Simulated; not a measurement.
**Ligand exchange: C2H9FSi2 + Y(CH3)2F → CH6F2Si2 + Y(CH3)3**

Gas-phase species: C2H9FSi2 `C[SiH2][SiH](C)F`, singlet; Y(CH3)2F, singlet; CH6F2Si2 `C[SiH2][SiH](F)F`, singlet; Y(CH3)3, singlet. The partners trade CH3 for F: Si–CH3 and Y–F bonds give way to Si–F and Y–CH3.

Shapes, held fixed at every level: PBE0-D4/def2-TZVP. Flexible molecules stand in one conformer, not always the lowest. Programs: an electronic-structure code. Electronic energies: no zero-point or thermal term.

| level | kind | ΔE (kJ/mol) | less CCSD(T)/def2-TZVPP |
| --- | --- | --- | --- |
| SPW92/def2-TZVPP | LDA | +119.9 | +9.8 |
| PBE-D4/def2-TZVPP | GGA | +123.4 | +13.3 |
| r2SCAN-D4/def2-TZVPP | meta-GGA | +117.9 | +7.8 |
| BHLYP-D4/def2-TZVPP | global hybrid | +114.3 | +4.2 |
| wB97X-V/def2-TZVPP | range-separated hybrid | +122.9 | +12.8 |
| MP2/def2-TZVPP | perturbation theory | +111.9 | +1.8 |
| CCSD/def2-TZVPP | coupled cluster or CI | +108.9 | -1.2 |
| CCSD(T)/def2-TZVPP | coupled cluster or CI | +110.1 | 0.0 |

The highest level, CCSD(T)/def2-TZVPP, gives ΔE = +110.1 kJ/mol; the levels span +108.9 to +123.4. The column of differences is taken from that level and isn't an error. No measured value is set beside it here. For atoms past krypton def2 sets carry core potentials with scalar relativity. Outer-core shells of Y are correlated, in sets that cover them unevenly.

Run times: 27 timed runs behind this (inputs of 10 to 14 atoms) took 1.1 s to 4.3 min of wall time each (median 2.8 s), on 4 threads of various AMD EPYC and Intel Xeon processors (where recorded). Some hosts were shared, so the times are rough. The program was a development build.
